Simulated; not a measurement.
Task: Coulomb parameter of the 6d shell of neutral hassium in the model configuration [Rn] 5f14 6d6.5 7s1.5, as a second difference U = [E(n + 0.5) + E(n - 0.5) - 2 E(n)] / (0.5)^2 with all orbitals relaxed. "Bare": the charge of the atom changes with n. "Screened": the 7s shell takes up the change at fixed total charge, which measures U(6d,6d) + U(7s,7s) - 2 U(6d,7s). All-electron calculation, Dirac Kohn-Sham, PBE, spin-unpolarised, spherical densities, finite nucleus; open shells are shared between the two j in proportion to 2j + 1; Fermi nuclear charge, rms radius 5.97 fm (estimated from 0.836 A^(1/3) + 0.57 fm). Program: a radial shooting solver on a logarithmic mesh with Libxc functionals. Estimate both.

Result: U(bare) = 7.894 eV, U(screened by 7s) = 0.313 eV. The step up makes a negative ion, whose loosely bound charge lowers the bare value.

Run times: 5 timed runs behind this took 0.23 to 0.39 s of wall time each (median 0.23 s), on one thread (processor not recorded).
